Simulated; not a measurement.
Isolated molecules relaxed with PBE0-D4/def2-TZVP; ΔE leaves out vibrations. CBS: MP2 limit from def2 TZ/QZ plus the TZ coupled-cluster correction, frozen cores. This one scheme is used for every species. Functionals use def2-TZVPP. B3LYP here is the variant with VWN-RPA as its local correlation; programs differ in this. For Ge outer-core shells are correlated without core-valence functions, which leaves a few kJ/mol of doubt a bond. Scalar relativity is left out up to krypton.

Reaction (hydrogenolysis of a C–Ge bond): `[GeH3][CH]1BOB1` + H₂ → `B1CBO1` + GeH₄

```tsv
species	B3LYP-D4 energy (Eh)
`[GeH3][CH]1BOB1`	-2243.82759
H₂	-1.18011
`B1CBO1`	-165.56864
GeH₄	-2079.44537
```

Task: Work out ΔE.

Result: ΔE = (-165.56864) + (-2079.44537) − (-2243.82759) − (-1.18011) = -0.00631 Eh = -0.17 eV. CCSD(T)/CBS gives -0.08 eV.

Largest T1 diagnostic among the species: 0.014.

The D4 term adds +0.13 eV with B3LYP and +0.07 eV with PBE0; it sums over pairs of atoms, weighted by their polarisabilities, and B3LYP, whose exchange is more repulsive, gets the larger term. In def2-TZVPP, CCSD(T) changes the Hartree–Fock value by +0.31 eV (the triples alone add +0.06 eV) and MP2 changes it by +0.41 eV.

Wall times of runs on species here (2 to 11 atoms): PBE0-D4/def2-TZVPP single point (4 runs), 0.05 to 2.2 s each; PBE0-D4/def2-TZVP vibrational analysis (4 runs), 0.15 to 98 s each. They ran on 2 to 4 threads of Arm Neoverse V1 or Intel Xeon 6975P-C (where recorded). Some hosts were shared with other jobs. The program was a development build.
